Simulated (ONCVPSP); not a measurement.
**curium, ONCV: configuration errors across variants**

* Element: Cm (Z = 96)
* Generator: ONCVPSP 4.0.1
* Type: optimised norm-conserving Vanderbilt (ONCV)
* Functional: PBEsol
* Relativity: scalar-relativistic
* Frozen core: [Xe] 4f14 5d10
* Valence charge: 18
* Reference configuration: 5f7 6s2 6p6 6d1 7s1 (charge +1)
* Partial waves: 6s+7s: rc 1.90 bohr, ncon 4, nbas 7, qcut 5.4 1/bohr, 2 projectors; 6p: rc 2.15 bohr, ncon 4, nbas 8, qcut 6.1 1/bohr, 3 projectors, debl 1 Ha; 6d: rc 2.95 bohr, ncon 4, nbas 9, qcut 6.3 1/bohr, 3 projectors, debl 2.9 Ha; 5f: rc 1.75 bohr, ncon 5, nbas 10, qcut 8.5 1/bohr, 2 projectors, debl 1 Ha
* Local potential: polynomial inside 1.35 bohr (lpopt 5, dvloc0 -1 Ha)
* Core correction: Teter function, fcfact 5.75, rcfact 1.2

In the p channel the program set the typed energies aside and used -1.192, 0.250, 1.250 Ha.

All-electron excitation energies from the reference (eV): (1) 5f7 6s2 6p6 6d1 7s2 -7.179; (2) 5f7 6s2 6p6 6d1 7s0 12.807; (3) 5f7 6s2 6p6 6d0 7s0 31.512; (4) 5f7 6s2 6p6 6d0 7s2 7p1 -5.784.

3 further variants failed, have other tests or another functional or relativity, and are left out.

A true bound ghost makes a file unfit for plane-wave use even where its test errors are small: the radial tests pick states by their node count and pass the ghost by.

Errors AE − PS in meV (a dash: test not solved or not reliable):

```json
{"change": "base", "(1)": "+3.8", "(2)": "-7.3", "(3)": "-18", "(4)": "-2.4", "bound ghosts": "s", "GHOST(+) flags above zero": "p"}
{"change": "s: nbas 9", "(1)": "+3.8", "(2)": "-7.4", "(3)": "-18", "(4)": "-2.9", "bound ghosts": "s", "GHOST(+) flags above zero": "p"}
{"change": "d: debl 4.95", "(1)": "+3.9", "(2)": "-7.2", "(3)": "-18", "(4)": "-2.3", "bound ghosts": "s", "GHOST(+) flags above zero": "p, d"}
{"change": "p: rc 1.56", "(1)": "+3.8", "(2)": "-7.3", "(3)": "-17", "(4)": "-1.5", "bound ghosts": "s, p", "GHOST(+) flags above zero": "p"}
{"change": "p: qcut 3.5", "(1)": "+3.9", "(2)": "-7.2", "(3)": "-20", "(4)": "-3.6", "bound ghosts": "s", "GHOST(+) flags above zero": "p"}
```

(1) Give the same row for: core correction Teter function, fcfact 5.75, rcfact 1.02.

Answers

(1) +3.8, -7.2, -18, -2.4; bound ghosts: s; GHOST(+) flags above zero: p.

Timing: 6 timed runs behind this took 7.5 to 8.5 s of wall time each (median 8.1 s), on one thread (processor not recorded).
